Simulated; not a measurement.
Results of a calculation; reference values are marked as such.
Charge is removed step by step from the 4s1/2 level of neutral radon, starting from [Rn]. Code: a radial shooting solver on a logarithmic mesh with Libxc functionals. Model: Dirac Kohn-Sham, PBE, spin-unpolarised, spherical densities, finite nucleus; Fermi nuclear charge, rms radius 5.6915 fm.

[
 {"removed (e)": "0", "E - E(0) (eV)": "0.000", "eigenvalue (eV)": "-1045.7", "E minus straight line (eV)": "0.000"},
 {"removed (e)": "0.25", "E - E(0) (eV)": "262.49", "eigenvalue (eV)": "-1054.3", "E minus straight line (eV)": "-3.295"},
 {"removed (e)": "0.5", "E - E(0) (eV)": "527.15", "eigenvalue (eV)": "-1063.0", "E minus straight line (eV)": "-4.417"},
 {"removed (e)": "0.75", "E - E(0) (eV)": "794.02", "eigenvalue (eV)": "-1071.9", "E minus straight line (eV)": "-3.330"},
 {"removed (e)": "1", "E - E(0) (eV)": "1063.1", "eigenvalue (eV)": "-1081.0", "E minus straight line (eV)": "0.000"}
]

Removing the whole electron costs 1063.1 eV by Delta-SCF, against 1045.7 eV from minus the eigenvalue at the starting occupation. Slater's transition state (half an electron removed) gives 1063.0 eV. Integrating minus the eigenvalue over the occupation (Janak's theorem) gives 1063.1 eV. The mean slope of the eigenvalue, de/dn, is 35.3 eV per electron.

Timing: 5 timed runs behind this took 0.16 to 0.18 s of wall time each (median 0.18 s), on one thread (processor not recorded).
